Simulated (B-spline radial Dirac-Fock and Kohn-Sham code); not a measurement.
**Photoemission from Rf⁴⁺ at 2320 eV, detector at θ = 45°, φ = 0°**

System: Rf⁴⁺, [Rn] 5f14 (predicted ground configuration). These are calculated numbers from a radial atomic solver; the model is Dirac-Hartree-Slater photoionisation with a Latter tail; cross sections with all multipoles, angular parameters from the dipole term and its interference with E2. Thresholds are orbital energies of the model. For linearly polarised light dσ/dΩ = σ/(4π) [1 + β P₂(cos θ) + (δ + γ cos²θ) sin θ cos φ], with θ from the polarisation vector and φ the angle between the beam and the projection of the electron momentum on the plane normal to the polarisation. The dipole factor is 1 + βP₂ and the non-dipole term is the rest of the bracket. Open shells are filled statistically over j.

```tsv
subshell	threshold (eV)	σ (kb)	β	γ	δ	dipole factor	non-dipole term	dσ/dΩ (kb/sr)
4s	2278.7	15.1	0.88	1.02	0.026	1.220	+0.377	1.92
4p1/2	2076.1	11.3	0.04	0.06	0.298	1.009	+0.231	1.12
4p3/2	1596.0	71.5	0.75	0.42	0.076	1.188	+0.201	7.91
4d3/2	1274.5	105	0.65	0.15	0.041	1.162	+0.082	10.4
4d5/2	1190.9	156	1.04	0.11	0.023	1.260	+0.055	16.3
4f5/2	766.0	173	0.96	0.04	0.063	1.241	+0.060	17.9
4f7/2	742.1	216	0.98	0.06	0.066	1.246	+0.067	22.6
5s	576.5	6.23	1.27	0.87	0.003	1.317	+0.311	0.807
5p1/2	489.5	5.48	1.28	0.88	-0.023	1.320	+0.295	0.704
5p3/2	360.0	22.1	1.24	0.33	-0.005	1.310	+0.112	2.50
5d3/2	231.8	24.7	1.08	0.03	-0.001	1.269	+0.009	2.52
5d5/2	212.7	35.4	1.36	-0.02	0.002	1.339	-0.005	3.76
5f5/2	67.50	20.4	1.13	0.14	0.063	1.282	+0.095	2.24
5f7/2	64.24	25.1	1.13	0.16	0.064	1.281	+0.103	2.76
6s	123.7	1.44	1.32	0.80	0.001	1.330	+0.283	0.184
6p1/2	95.77	1.12	1.39	0.77	-0.031	1.348	+0.252	0.143
6p3/2	73.17	3.73	1.30	0.28	-0.010	1.326	+0.093	0.422
```
